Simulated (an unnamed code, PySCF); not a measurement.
C4H9 (SMILES [CH2]CCC), doublet, at a GFN2-xTB geometry. Base run: MP2/6-311G** in PySCF.

The PySCF input:
```python
from pyscf import gto, scf, mp

mol = gto.M(
    atom='''
C     1.922369    0.444329    0.102332
C     0.534671    0.501369   -0.378714
C    -0.389795   -0.474094    0.393120
C    -1.822350   -0.403519   -0.116075
H     2.597646   -0.301048   -0.270897
H     2.227063    1.019979    0.954784
H     0.130018    1.509443   -0.253950
H     0.487944    0.233533   -1.437771
H    -0.005336   -1.489284    0.278812
H    -0.360876   -0.221881    1.454740
H    -2.455535   -1.094157    0.436844
H    -2.222835    0.600863    0.004426
H    -1.867459   -0.665958   -1.170962
''',
    basis='6-311g**',
    charge=0,
    spin=1,
    verbose=4,
)

mf = scf.UHF(mol)
mf.kernel()

pt = mp.MP2(mf)
pt.kernel()
print('E(MP2) = %.10f' % pt.e_tot)
```

The same geometry, method and basis name were run in the unnamed code and PySCF, at each program's defaults and at the settings that a row names. The base is PySCF at its defaults. Differences at the defaults can come from grids, fitting, cores and function types together.

```csv
code and settings,ΔE vs base (mEh),basis functions,E (Eh),SCF cycles,SCF-reference dipole (D)
"PySCF, defaults (exact integrals, spherical functions, all electrons correlated)",0.000,126,-157.36698,12,0.23
"unnamed code, defaults (factorised integrals, spherical functions, frozen core)",75.362,126,-157.29162,-,-
"PySCF, frozen core",75.357,126,-157.29163,12,0.23
"unnamed code, high accuracy, frozen core",75.357,126,-157.29163,-,-
```

Open shells are given as the SCF converged; they aren't shown to be the lowest states, and a large step between rows can be another state.
